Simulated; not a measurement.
Values are calculated unless marked as measured or tabulated.
Neutral tennessine, 117 electrons, occupied as [Rn] 5f14 6d10 7s2 7p5 (a chosen configuration; the ground configuration is not known).

Level of theory: scalar-relativistic Kohn-Sham, r2SCAN, spin-polarised, spherical densities, finite nucleus; open shells are filled with parallel spins first (spin-orbit coupling, left out, can overturn this in heavy ions); meta-GGA in the generalised Kohn-Sham scheme; Fermi nuclear charge, rms radius 6.13 fm (estimated from 0.836 A^(1/3) + 0.57 fm) (a radial shooting solver on a logarithmic mesh with Libxc functionals).

Energy parts (Ry):
| part | energy |
|---|---|
| total | -105791.4390 |
| kinetic | 146231.1275 |
| electron-nucleus | -287469.9306 |
| Hartree | 36931.7115 |
| exchange-correlation | -1484.3474 |

Orbitals (lengths in bohr, moments of r in powers of bohr):
orbital,occ.,eigenvalue (Ry),<r^2>,<1/r>,<r>
1s up,1,-15985.12,0.0001192,211.8,0.008965
1s down,1,-15985.12,0.0001192,211.8,0.008965
2s up,1,-3334.537,0.001722,49.94,0.03773
2s down,1,-3334.537,0.001722,49.94,0.03773
2p up,3,-2416.971,0.001900,33.38,0.03920
2p down,3,-2416.970,0.001900,33.38,0.03920
3s up,1,-905.9548,0.01133,17.52,0.09918
3s down,1,-905.9543,0.01133,17.52,0.09918
3p up,3,-662.3344,0.01422,13.10,0.1105
3p down,3,-662.3340,0.01422,13.10,0.1105
3d up,5,-528.0392,0.01229,11.66,0.1026
3d down,5,-528.0388,0.01229,11.66,0.1026
4s up,1,-266.3162,0.05055,7.605,0.2115
4s down,1,-266.3153,0.05055,7.605,0.2115
4p up,3,-187.5690,0.06614,5.996,0.2413
4p down,3,-187.5682,0.06614,5.996,0.2413
4d up,5,-136.3942,0.07165,5.328,0.2498
4d down,5,-136.3934,0.07165,5.328,0.2498
4f up,7,-90.77836,0.06411,4.944,0.2361
4f down,7,-90.77754,0.06411,4.944,0.2361
5s up,1,-73.02040,0.1930,3.601,0.4155
5s down,1,-73.01810,0.1930,3.601,0.4155
5p up,3,-46.69508,0.2645,2.884,0.4857
5p down,3,-46.69337,0.2645,2.884,0.4857
5d up,5,-27.67036,0.3346,2.476,0.5440
5d down,5,-27.66845,0.3346,2.476,0.5439
6s up,1,-15.33732,0.7563,1.692,0.8243
6s down,1,-15.33222,0.7565,1.691,0.8244
5f up,7,-10.45228,0.4509,2.067,0.6251
5f down,7,-10.44963,0.4508,2.067,0.6251
6p up,3,-7.73730,1.177,1.293,1.027
6p down,3,-7.73534,1.177,1.293,1.027
6d up,5,-2.35841,2.079,0.9606,1.352
6d down,5,-2.35132,2.061,0.9634,1.347
7s up,1,-1.87852,3.995,0.6905,1.887
7s down,1,-1.84110,3.933,0.6972,1.872
7p up,3,-0.49520,9.080,0.4465,2.824
7p down,2,-0.43814,9.350,0.4430,2.858

The highest occupied level is 7p down at -5.961 eV. The density falls to 0.001 e/bohr^3 at r = 4.84 bohr. The spin density at the nucleus is -120.6 e/bohr^3 (1s -3.8, 2s 2.5, 3s 2.1, 4s 1.1, 5s 1.6, 6s 3.1, 7s -127.2). Summed over all electrons, <r^2> = 97.13 bohr^2, which gives a Langevin (diamagnetic) susceptibility term of -76.9 x 10^-6 cm^3/mol. Spin moment in Bohr magnetons: 1. The electron density at the nucleus is 6.515e+07 e/bohr^3 (large components only).

The calculation behind this took 0.34 s (wall time) on one thread of Intel Xeon Platinum 8375C. The host was shared with other jobs.
